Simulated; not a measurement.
Question: Valence configurations of Md I (all share [Rn]). All-electron calculation, scalar-relativistic Kohn-Sham, LDA (Slater exchange, Perdew-Wang correlation), spin-unpolarised, spherical densities, point nucleus. Program: a radial shooting solver on a logarithmic mesh with Libxc functionals. Order these by energy: 5f13 7s2; 5f13 6d1 7s1; 5f13 6d2; 5f12 6d2 7s1; 5f12 7s2 7p1; 5f13 7s1 7p1; 5f12 6d1 7s2; 5f13.5 7s0.5 7p1; 5f11 7s2 7p2; 5f12.5 6d0.5 7s2.

Answer: From the lowest, in eV above it: 5f13 7s2 0.000; 5f12.5 6d0.5 7s2 3.020; 5f13.5 7s0.5 7p1 3.091; 5f13 7s1 7p1 3.613; 5f13 6d1 7s1 3.749; 5f12 6d1 7s2 6.989; 5f13 6d2 7.494; 5f12 7s2 7p1 7.950; 5f12 6d2 7s1 10.502; 5f11 7s2 7p2 22.745. NIST lists [Rn] 5f13 7s2 as the ground configuration; this level of theory agrees among the configurations tried. The energies are those of spherical spin-averaged densities, not of single terms.

Timing: 10 timed runs behind this took 0.22 to 0.26 s of wall time each (median 0.25 s), on one thread (processor not recorded).
